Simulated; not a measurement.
Energy profile

The step: C₃H₁₀Si (C[SiH](C)C) + H₂ → C₂H₈Si (C[SiH2]C) + CH₄; bonds formed: Si1–H7, C2–H6; bonds broken: Si1–C2, H6–H7 (atoms numbered as in the saddle structure below).

```tsv
atom	x (Å)	y (Å)	z (Å)
Si1	0.0184	-0.0082	-0.3043
C2	-1.0639	1.0449	1.2893
C3	-0.5919	-1.7012	-0.8035
C4	1.7440	0.5751	-0.7162
H5	-0.8347	0.8995	-1.1770
H6	-0.1187	0.0708	1.3387
H7	0.6624	-0.7247	1.1512
H8	-0.7862	2.0557	0.9920
H9	-2.0706	0.8055	0.9478
H10	-1.0376	0.9791	2.3858
H11	0.1552	-2.4743	-0.6166
H12	-1.4893	-1.9560	-0.2321
H13	-0.8659	-1.6979	-1.8626
H14	2.0030	1.4374	-0.0953
H15	1.7875	0.8963	-1.7606
H16	2.4883	-0.2020	-0.5366
```

Electronic energies by CCSD(T) at an estimated basis limit (MP2 extrapolated from triple and quadruple zeta, plus CCSD(T) − MP2 in triple zeta), on PBE0-D4/def2-TZVP structures; C3H12Si, closed shell; no counterpoise correction. Program: an electronic-structure code. Basis: def2-TZVPP and def2-QZVPP. Cores are frozen in the correlated methods. Extrapolation: Hartree–Fock as exp(−7.88 √X), correlation as X^−2.97.

Q: Give the profile in kcal/mol, counted from the separated reactants. (An estimate is asked for; the value comes from the calculation.)

A: The calculation gives:
```json
{"point": "separated: C3H10Si (linked as [CH3][SiH]([CH3])[CH3]; Si1, C2, C3, C4, H5, H8, H9, H10, H11, H12, H13, H14, H15, H16; singlet) + H2 (H6, H7; singlet)", "kcal/mol": "0.00"}
{"point": "start structure", "kcal/mol": "-0.45"}
{"point": "saddle", "kcal/mol": "71.16"}
{"point": "end structure", "kcal/mol": "-6.42"}
{"point": "separated: C2H8Si (linked as [CH3][SiH2][CH3]; Si1, C3, C4, H5, H7, H11, H12, H13, H14, H15, H16; singlet) + CH4 (C2, H6, H8, H9, H10; singlet)", "kcal/mol": "-5.82"}
```

T1 diagnostic: at most 0.011.

For scale, one of the runs: CCSD(T)/def2-TZVPP, 303 basis functions, launched by `dft run in.yaml --threads 8 --pin off --events-out ev --progress --plain --max-ram 19148MiB`. The run took 2.7 min on 8 CPU threads of an Arm Neoverse V1 (shared host), with 11 GiB of host memory at its peak.
